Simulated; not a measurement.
Reactions of `CCCC(C)O`.

Calculated with an electronic-structure code (gas phase, PBE0-D4/def2-TZVP geometries, no zero-point term in ΔE). CBS: MP2 limit from def2 TZ/QZ plus the TZ coupled-cluster correction, frozen cores. This one scheme is used for every species. Elements past krypton have def2 core potentials. For Cd, Ga, Zr outer-core shells are correlated without core-valence functions, which leaves a few kJ/mol of doubt a bond. Scalar relativity is left out up to krypton. Each species was taken in one conformer, which may not be the lowest.

Question: Order these by ΔE at CCSD(T)/CBS, lowest first. (Best estimate.)
A. `CCCC(C)O` + `O[SiH3]` → `CC(O)O[SiH3]` + `CCC`
B. `CCCC(C)O` + `[OH][Cd][OH]` → `C[O][Cd][OH]` + `CCCCO`
C. `CCCC(C)O` + CH₄ → `CCC(C)O` + `CC`
D. `CCCC(C)O` + `CCC` → `CCCC(C)C(C)C` + H₂O
E. `CCCC(C)O` + `[CH3][Ga]([Cl])[Cl]` → `C[CH2][Ga]([Cl])[Cl]` + `CCCCO`
F. `CCCC(C)O` + `[OH][Zr]([OH])([Cl])[c]1ccccc1` → `C[O][Zr]([OH])([Cl])[c]1ccccc1` + `CCC(C)O`

Answer: D (-38.5 kJ/mol), C (+7.7 kJ/mol), A (+16.8 kJ/mol), E (+25.5 kJ/mol), F (+43.0 kJ/mol), B (+83.8 kJ/mol).

Largest T1 diagnostic: 0.017, for `C[O][Cd][OH]`.

Wall-clock times of runs on species here: PBE0-D4/def2-TZVP vibrational analysis (11 runs), 0.8 s to 3.9 min each. They ran on 2 to 4 threads of various AMD EPYC, Arm Neoverse and Intel Xeon processors (where recorded). Some shared hosts; development build.
